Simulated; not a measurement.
A set of 12 reactions (redistribution), with CCSD(T)/CBS values in kJ/mol:

```tsv
reaction	ΔE
`N[SiH2]BF` + `B[CH2][GeH3]` → `N[SiH2][GeH3]` + `BCBF`	-63.3
`B[SiH]1BS1` + `[CH3][Ge]([F])([F])[AlH2]` → `[BH2][Ge]([F])([F])[AlH2]` + `C[SiH]1BS1`	13.4
`OB(Br)Br` + `[OH][Ga]([OH])[F]` → `OB(F)Br` + `[OH][Ga]([OH])[Br]`	-113.7
`[CH3][GaH][Se]C` + `C#[C][Zr]([OH])([F])[O]C` → `C[O][Zr]([OH])([F])[Se]C` + `C#[C][GaH][CH3]`	4.5
`[NH2][Y]([OH])[F]` + `N=CBN` → `[NH2][Y]([NH2])[F]` + `N=CBO`	64.1
`[SiH3][O][Cd][O][SiH3]` + `N[SiH2]O[SiH3]` → `[NH2][Cd][O][SiH3]` + `[SiH3]O[SiH2]O[SiH3]`	-34.1
`[CH3][SnH]([OH])[OH]` + `C[Si](N)(O)Cl` → `[OH][SnH]([OH])[Cl]` + `C[Si](C)(N)O`	12.3
`[NH2][AlH][SiH2][SiH2]Cl` + `O[SiH2]N[SiH3]` → `[SiH3]N[SiH2][SiH2]Cl` + `[NH2][AlH][SiH2]O`	61.5
`[NH2][Y]([NH2])[NH2]` + `FC1=N[SiH]1Cl` → `[NH2][Y]([NH2])[Cl]` + `N[SiH]1N=C1F`	-126.8
`C[O][Sn][OH]` + `C[O][Nb](=[NH])([OH])[F]` → `C[O][Sn][O]C` + `[NH]=[Nb]([OH])([OH])[F]`	18.9
`[AlH2][SiH2][GeH3]` + `O=C[SiH2]Br` → `O=C[SiH2][SiH2][AlH2]` + `[GeH3][Br]`	28.7
`NB(N)N` + `CC(C)O[Si]F` → `CC(C)OB(N)N` + `N[Si]F`	7.6
```

Program: an electronic-structure code. Geometries: PBE0-D4/def2-TZVP. ΔE: electronic, gas phase. CCSD(T)/CBS adds triple-zeta CCSD(T) − MP2 to the extrapolated MP2 energy (def2 sets, frozen cores). This one scheme is used for every species. Functionals use def2-TZVPP. B3LYP here is the variant with VWN-RPA as its local correlation; programs differ in this. Elements past krypton have def2 core potentials. For Br, Cd, Ga, Ge, Nb, Se, Sn, Y, Zr outer-core shells are correlated without core-valence functions, which leaves a few kJ/mol of doubt a bond. Scalar relativity is left out up to krypton. Each species was taken in one conformer, which may not be the lowest.

Q: Give the mean, mean absolute and largest difference (level minus CCSD(T)/CBS, kJ/mol) for: PBE-D4, r2SCAN-D4, B3LYP-D4, ωB97X-V, ωB97M-V, B2PLYP, PBE, r2SCAN, PBE0, B3LYP, CCSD(T)/def2-TZVPP, HF/def2-QZVPP, SCS-MP2/def2-QZVPP, MP2/CBS(def2). (An estimate is asked.)

A: The calculation gave: 
```tsv
level	mean	mean absolute	largest
PBE-D4	0.4	4.5	11.9
r2SCAN-D4	-1.3	3.2	-8.5
B3LYP-D4	-1.5	3.3	-7.9
ωB97X-V	-1.6	2.9	-6.4
ωB97M-V	-1.4	2.3	-5.3
B2PLYP	-0.3	1.7	-5.3
PBE	0.8	4.4	-11.7
r2SCAN	-1.1	3.2	-8.3
PBE0	-1.2	3.0	-8.9
B3LYP	-1.0	3.3	-8.0
CCSD(T)/def2-TZVPP	0.0	1.7	-4.3
HF/def2-QZVPP	-5.8	8.7	-26.8
SCS-MP2/def2-QZVPP	0.6	1.8	5.3
MP2/CBS(def2)	1.1	2.7	6.1
```

The largest T1 diagnostic in the set is 0.021, for `[NH]=[Nb]([OH])([OH])[F]` (customary mark 0.02).

CCSD(T)/CBS is a level of theory with its own doubt, and the functionals carry their triple-zeta basis error, so these figures describe this set and don't rank the functionals.

Wall times of runs on species here (5 to 18 atoms): PBE-D4/def2-TZVPP single point (48 runs), 0.7 to 16 s each on 2 to 4 threads, plus one NVIDIA H100 GPU for 5 of the runs; wB97X-V/def2-TZVPP single point (48 runs), 1.9 to 34 s each on 2 to 4 threads, plus one NVIDIA H100 GPU for 5 of the runs; MP2/def2-QZVPP single point (44 runs), 3.5 to 83 s each on 2 to 4 threads, plus one NVIDIA H100 GPU for 6 of the runs; PBE0-D4/def2-TZVP vibrational analysis (40 runs), 21 s to 4.2 min each on 2 to 4 threads, plus one NVIDIA H100 GPU for 3 of the runs. They ran on various AMD EPYC, Arm Neoverse and Intel Xeon processors (where recorded). Some hosts and some GPUs were shared, so the times are rough. The program was a development build.
